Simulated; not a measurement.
A structure relaxed at r2SCAN-D4/def2-SVP, charge 0, doublet:

```xyz
5

Co    2.8325    0.8354   -0.1727
C     1.1488    0.3386   -0.0654
C    -2.5777   -0.7571    0.1430
C    -1.3339   -0.3962    0.0852
C    -0.0696   -0.0207    0.0099
```

Task: Give its formula and point group.

Result: the cluster CoC4. Point group C∞v (tolerance 0.1 Å).

Task: Summarise the bond lengths by kind (pairs closer than 1.2 times the sum of covalent radii, bridged metal pairs left out).

Result: 3 × C–C 1.27 to 1.32 Å; 1 × C–Co 1.76 Å. The metal has 1 neighbour: C 1.76 Å.

The charge 0 doublet is spin-contaminated (final ⟨S²⟩ up to 1.79, 0.75 for a pure state). Another isomer (quartet) lies 0.26 eV lower at PBE0-D4/def2-TZVP; other spin states weren't run for this one.

Timing: the r2SCAN-D4/def2-SVP relaxation behind this (5 atoms in its input) took 3 min of wall time on 4 threads of Arm Neoverse N1. The host was shared with other jobs. The program was a development build.
